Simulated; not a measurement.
Computed with an electronic-structure code on PBE0-D4/def2-TZVP structures; ΔE is electronic, products minus reactants. CBS: MP2 limit from def2 TZ/QZ plus the TZ coupled-cluster correction, frozen cores. Elements past krypton have def2 core potentials. For Sn outer-core shells are correlated without core-valence functions, which leaves a few kJ/mol of doubt a bond. One conformer a species, not always the lowest.

Reaction (ligand exchange at the Si–N bond): `C[SiH2][NH][SnH3]` + `OB[SiH3]` → `C[SiH2]OB[SiH3]` + `[NH2][SnH3]`

`C[SiH2][NH][SnH3]`:

```xyz
13

C    -0.197   -0.406    1.725
Si   -1.160    0.631    0.507
N    -0.544    0.344   -1.071
Sn    1.299   -0.316   -1.584
H    -0.271   -1.470    1.489
H    -0.587   -0.256    2.735
H     0.862   -0.129    1.743
H    -1.061    2.064    0.927
H    -2.609    0.280    0.560
H    -1.063    0.726   -1.847
H     1.403   -0.118   -3.274
H     1.439   -1.957   -1.136
H     2.488    0.607   -0.773
```

`OB[SiH3]`:

```xyz
8

O    -1.246   -0.876   -1.021
B    -0.148   -0.814   -0.237
Si    0.461    0.979    0.484
H    -1.460   -1.766   -1.317
H     0.449   -1.830    0.019
H     1.858    1.251    0.036
H     0.484    0.937    1.975
H    -0.398    2.118    0.060
```

`C[SiH2]OB[SiH3]`:

```xyz
14

C     1.633    1.820   -0.404
Si    0.252    1.075   -1.399
O    -0.524   -0.156   -0.586
B    -0.369   -0.729    0.621
Si   -1.583   -2.247    1.211
H     2.399    1.079   -0.163
H     1.267    2.250    0.530
H     2.104    2.619   -0.984
H     0.761    0.482   -2.661
H    -0.788    2.086   -1.712
H     0.505   -0.329    1.356
H    -2.606   -2.627    0.198
H    -0.763   -3.454    1.525
H    -2.288   -1.868    2.470
```

`[NH2][SnH3]`:

Z-matrix (Å, degrees):
```
Sn
N 1 2.032
H 1 1.717 2 113.4
H 1 1.704 2 105.9 3 -120.4
H 1 1.704 2 105.9 3 120.4
H 2 1.012 1 112.9 3 -61.0
H 2 1.012 1 112.9 3 60.8
```

| level | ΔE (eV) |
| --- | --- |
| MP2/def2-TZVPP | -0.25 |
| CCSD(T)/def2-TZVPP | -0.27 |
| SCS-MP2/def2-QZVPP | -0.27 |
| CCSD/CBS(def2) | -0.27 |

Task: What does CCSD(T)/CBS give? (Estimate.)

Result: The calculation gave: -0.25 eV. The listed levels differ from it by 0.00, -0.02, -0.02, -0.02 eV.

Largest T1 diagnostic among the species: 0.014.

The D4 term adds +0.05 eV with B3LYP and +0.03 eV with PBE0; it sums over pairs of atoms, weighted by their polarisabilities, and B3LYP, whose exchange is more repulsive, gets the larger term. In def2-TZVPP, CCSD(T) changes the Hartree–Fock value by +0.12 eV (the triples alone add +0.01 eV) and MP2 changes it by +0.14 eV.

B3LYP here is the variant with VWN-RPA as its local correlation; programs differ in this.

CCSD(T)/CBS has its own doubt, a few kJ/mol and more with outer-core shells, so smaller differences from it don't rank the levels.

Wall times of runs on species here (7 to 14 atoms): PBE0-D4/def2-TZVPP single point (4 runs), 1.9 to 3.9 s each; MP2/def2-QZVPP single point (4 runs), 9.5 to 31 s each; PBE0-D4/def2-TZVP relaxation (4 runs), 12 to 71 s each; PBE0-D4/def2-TZVP vibrational analysis (3 runs), 56 s to 2.9 min each; CCSD(T)/def2-TZVPP single point (4 runs), 23 s to 10 min each. They ran on 2 to 4 threads of Arm Neoverse V1 or Arm Neoverse V2 (where recorded). Some hosts were shared, so the times are rough. The program was a development build.
